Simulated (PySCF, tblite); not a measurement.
Isomers of C7H13OPSi, one GFN2-xTB conformer each. Single-point energies are computed at PBE0/pcSseg-1 (PySCF, gas phase, no added dispersion term), electronic only.

Question: Rank them by PBE0/pcSseg-1 energy, lowest first (kJ/mol).
A. `[CH3:1][O:2]/[C:3]([SiH3:4])=[P:5]/[C:6]1=[CH:7][CH2:8][CH2:9][CH2:10]1` with C1–O2–C3–Si4 -179°, C3–P5–C6–C7 -58°, C6–C7–C8–C9 -11°, C7–C8–C9–C10 18°, C8–C9–C10–C6 -20°, P5–C6–C10–C9 -173°
B. `Cc1occ([Si](C)(C)C)p1`
C. `[O:1]=[P@@:2]1([CH:3]2[CH2:4][CH2:5]2)[CH:6]=[C:7]([SiH3:8])[CH2:9][CH2:10]1` with O1–P2–C3–C4 31°, P2–C3–C4–C5 -106°, O1–P2–C6–C7 133°, C6–C7–C9–C10 -17°, C7–C9–C10–P2 23°

Answer: B (0.0), C (130.7), A (249.2).

As drawn, the lowest has an aromatic ring, which the highest lacks; the highest has a C=C bond outside aromatic rings, which the lowest lacks. GFN2-xTB itself gives, in the same order: 126.1, 0.0, 164.0. GFN2-xTB puts O=[P@@]1(C2CC2)C=C([SiH3])CC1 lowest instead; measured from each level's own lowest isomer, the values differ by up to 130.7 kJ/mol (O=[P@@]1(C2CC2)C=C([SiH3])CC1: 0.0 against 130.7).

Which frontier levels, dipoles and rotational constants go with these structures?

| SMILES | HOMO (eV, PBE0/pcSseg-1) | LUMO (eV) | dipole (D) | A, B, C (MHz) |
| --- | --- | --- | --- | --- |
| Cc1occ([Si](C)(C)C)p1 | -6.51 | -0.65 | 1.03 | 1904, 566.7, 511.1 |
| O=[P@@]1(C2CC2)C=C([SiH3])CC1 | -7.44 | -0.91 | 4.05 | 2048, 542.3, 520.3 |
| CO/C([SiH3])=P/C1=CCCC1 | -6.22 | -1.20 | 0.41 | 1789, 597.2, 491.8 |

What happens when harmonic zero-point energies from GFN2-xTB frequencies are added?

| SMILES | ZPE (kJ/mol) | electronic (kJ/mol) | with ZPE (kJ/mol) |
| --- | --- | --- | --- |
| Cc1occ([Si](C)(C)C)p1 | 476.3 | 0.0 | 0.0 |
| O=[P@@]1(C2CC2)C=C([SiH3])CC1 | 463.7 | 130.7 | 118.1 |
| CO/C([SiH3])=P/C1=CCCC1 | 465.0 | 249.2 | 237.9 |

The zero-point energies span 12.6 kJ/mol. The order is unchanged.

Wall time of the runs with 23 atoms in the input, where recorded: PBE0/pcSseg-1 NMR shielding in PySCF (3 runs), 63 s to 3 min each. They ran on one thread of Arm Neoverse V1 (where recorded). Each time covers all that its run computed. Some hosts were shared with other jobs, which can slow a run.
